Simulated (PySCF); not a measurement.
The aim was a calculation of H4BN, charge -1, doublet, at a GFN2-xTB geometry (a state made from the parent by changing its charge; the spin is typed, not shown lowest) (in this run its highest filled SCF level lies above zero, so its values depend strongly on the basis, on diffuse functions most of all) with PySCF with BHANDHLYP/6-31+G*, TDA.

Here is a job for PySCF.
```python
from pyscf import gto, scf, dft, tdscf

mol = gto.Mole()
mol.atom = '''
    B    -0.85739761    0.11505474   -0.15471945
    N     0.69802568   -0.11489539   -0.10069459
    H    -1.47120436   -0.93881153    0.11781918
    H    -1.24712929    1.06392413    0.59899417
    H     1.15178839    0.78705797    0.04828188
    H     0.96735360   -0.68317647    0.71336413
'''
mol.basis = '6-31+g*'
mol.charge = -1
mol.spin = 1
mol.verbose = 4
mol.build()

mf = dft.UKS(mol)
mf.xc = 'bhandhlyp'
mf.kernel()
td = mf.TDA()
td.nstate = 5
td.kernel()
td.analyze()
```

Output, abridged:

```
PySCF version 2.14.0

[INPUT] verbose = 4
[INPUT] num. atoms = 6
[INPUT] num. electrons = 17
[INPUT] charge = -1
[INPUT] spin (= nelec alpha-beta = 2S) = 1
[INPUT] symmetry False subgroup None
[INPUT] Mole.unit = angstrom
[INPUT] Symbol           X                Y                Z      unit          X                Y                Z       unit  Magmom
[INPUT]  1 B     -0.857397610000   0.115054740000  -0.154719450000 AA   -1.620246662757   0.217421947933  -0.292377386643 Bohr   0.0
[INPUT]  2 N      0.698025680000  -0.114895390000  -0.100694590000 AA    1.319077363113  -0.217120820075  -0.190285197325 Bohr   0.0
[INPUT]  3 H     -1.471204360000  -0.938811530000   0.117819180000 AA   -2.780173313666  -1.774096674284   0.222645982421 Bohr   0.0
[INPUT]  4 H     -1.247129290000   1.063924130000   0.598994170000 AA   -2.356732800023   2.010525223016   1.131934931511 Bohr   0.0
[INPUT]  5 H      1.151788390000   0.787057970000   0.048281880000 AA    2.176564610554   1.487324007456   0.091239529979 Bohr   0.0
[INPUT]  6 H      0.967353600000  -0.683176470000   0.713364130000 AA    1.828033369612  -1.291016423047   1.348062832789 Bohr   0.0

nuclear repulsion = 30.1663573690928
number of shells = 24
number of NR pGTOs = 78
number of NR cGTOs = 44
basis = 6-31+g*
ecp = {}

******** <class 'pyscf.dft.uks.UKS'> ********
method = UKS
initial guess = minao
damping factor = 0
level_shift factor = 0
DIIS = <class 'pyscf.scf.diis.CDIIS'>
diis_start_cycle = 1
diis_space = 8
diis_damp = 0
SCF conv_tol = 1e-09
SCF conv_tol_grad = None
SCF max_cycles = 50
direct_scf = True
direct_scf_tol = 1e-13
number electrons alpha = 9  beta = 8
XC library pyscf.dft.libxc version 7.1.2
    S. Lehtola, C. Steigemann, M. J. T. Oliveira, and M. A. L. Marques,  SoftwareX 7, 1–5 (2018)
XC functionals = bhandhlyp
    A. D. Becke,  J. Chem. Phys. 98, 1372 (1993)
    Defined through Gaussian implementation.
radial grids:
    Treutler-Ahlrichs [JCP 102, 346 (1995); DOI:10.1063/1.469408] (M4) radial grids

becke partition: Becke, JCP 88, 2547 (1988); DOI:10.1063/1.454033
pruning grids: <function nwchem_prune>
grids dens level: 3
symmetrized grids: False
atomic radii adjust function: <function treutler_atomic_radii_adjust>
small_rho_cutoff = 0
Set gradient conv threshold to 3.16228e-05
tot grids = 67184
init E= -81.7242628096426

cycle= 1 E= -81.847152759309  delta_E= -0.123  |g|= 0.298  |ddm|= 1.38
cycle= 2 E= -81.8530291149906  delta_E= -0.00588  |g|= 0.329  |ddm|= 0.978
cycle= 3 E= -81.9104789462585  delta_E= -0.0574  |g|= 0.0314  |ddm|= 0.439
cycle= 4 E= -81.9110228856023  delta_E= -0.000544  |g|= 0.0134  |ddm|= 0.0485
cycle= 5 E= -81.9111779597114  delta_E= -0.000155  |g|= 0.00312  |ddm|= 0.0349
cycle= 6 E= -81.9111945998857  delta_E= -1.66e-05  |g|= 0.000995  |ddm|= 0.0132
cycle= 7 E= -81.9111987545633  delta_E= -4.15e-06  |g|= 0.00035  |ddm|= 0.00991
cycle= 8 E= -81.9111992556972  delta_E= -5.01e-07  |g|= 0.000124  |ddm|= 0.00347
cycle= 9 E= -81.9111993187088  delta_E= -6.3e-08  |g|= 3.42e-05  |ddm|= 0.00134
cycle= 10 E= -81.9111993239536  delta_E= -5.24e-09  |g|= 1.11e-05  |ddm|= 0.000414
cycle= 11 E= -81.9111993245241  delta_E= -5.7e-10  |g|= 5.22e-06  |ddm|= 0.000183
Extra cycle  E= -81.9111993245861  delta_E= -6.21e-11  |g|= 3.79e-06  |ddm|= 5.64e-05
converged SCF energy = -81.9111993245861  <S^2> = 0.75265341  2S+1 = 2.0026517
<class 'pyscf.tdscf.uks.TDA'> does not have attributes  nstate

******** <class 'pyscf.tdscf.uks.TDA'> for <class 'pyscf.dft.uks.UKS'> ********
nstates = 3
deg_eia_thresh = 1.000e-03
wfnsym = None
conv_tol = 1e-05
eigh lindep = 1e-12
eigh level_shift = 0
eigh max_cycle = 100

Excitation energies (eV)
[1.20339694 1.9603199  2.07963567]

** Excitation energies and oscillator strengths **
Excited State   1:      1.20340 eV   1030.29 nm  f=0.0293
       9a ->   10a      0.99215
Excited State   2:      1.96032 eV    632.47 nm  f=0.0564
       9a ->   11a     -0.95649
       9a ->   12a     -0.22715
       9a ->   13a      0.16730
Excited State   3:      2.07964 eV    596.18 nm  f=0.0145
       9a ->   11a     -0.23645
       9a ->   12a      0.96796

** Transition electric dipole moments (AU) **
state          X           Y           Z        Dip. S.      Osc.
  1         0.4914      0.2907     -0.8163      0.9923      0.0293
  2        -0.3820      0.2285     -0.9877      1.1736      0.0564
  3         0.0014     -0.5208     -0.1117      0.2837      0.0145

** Transition velocity dipole moments (imaginary part, AU) **
state          X           Y           Z        Dip. S.      Osc.
  1         0.0204     -0.0035     -0.0003      0.0004      0.0065
  2        -0.0274      0.0096     -0.0569      0.0041      0.0377
  3         0.0087     -0.0266      0.0196      0.0012      0.0102

** Transition magnetic dipole moments (imaginary part, AU) **
state          X           Y           Z
  1         0.0343      0.6349      0.1235
  2        -0.0305     -0.2616     -0.0509
  3         0.3328      0.0333     -0.0455
```

Problem. Why isn't this the intended calculation, and what should change?

Solution. td.nstate is no attribute, so the default of three states ran. The run ends without an error and gives excitation energies of 1.20, 1.96, 2.08 eV, where the correct input gives 1.20, 1.96, 2.08, 2.59, 4.34 eV. Mend: td.nstates.
```diff
 td = mf.TDA()
-td.nstate = 5
+td.nstates = 5
 td.kernel()
```
